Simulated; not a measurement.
Th II, 89 electrons, occupied as [Rn] 6d1 7s2 (the NIST ground configuration). All-electron calculation, scalar-relativistic Kohn-Sham, r2SCAN, spin-polarised, spherical densities, finite nucleus; open shells are filled with parallel spins first (spin-orbit coupling, left out, can overturn this in heavy ions); meta-GGA in the generalised Kohn-Sham scheme; Fermi nuclear charge, rms radius 5.7848 fm. Program: a radial shooting solver on a logarithmic mesh with Libxc functionals.

Radial electron density D(r) = 4 pi r^2 rho(r):

```
   r/bohr * D(r) (the largest magnitude, 174, reaches the edge; | marks zero)
 0.001053 |      *
  0.00145 |         *
 0.001981 |              *
 0.002728 |                    *
 0.003756 |                           *
 0.005132 |                                 *
 0.007067 |                                      *
 0.009655 |                                        *
   0.0133 |                                     *
  0.01816 |                                   *
  0.02502 |                                        *
  0.03445 |                                                  *
  0.04706 |                                                      *
  0.06481 |                                             *
  0.08854 |                                            *
   0.1219 |                                                    *
   0.1679 |                                       *
   0.2294 |                               *
   0.3159 |                                     *
   0.4316 |                      *
   0.5944 |           *
   0.8185 |         *
    1.118 |    *
     1.54 |  *
    2.104 |*
    2.897 |*
    3.958 *
    5.451 *
    7.506 *
    10.25 *
```

D(r) has 4 maxima, at r = 0.00898, 0.0438, 0.122, 0.304 bohr, and minima at 0.0179, 0.0773, 0.215 bohr, inside which lie 1.85, 10.88, 29.99 electrons.

The run behind this needed 0.21 s (wall time) on one thread (processor not recorded).
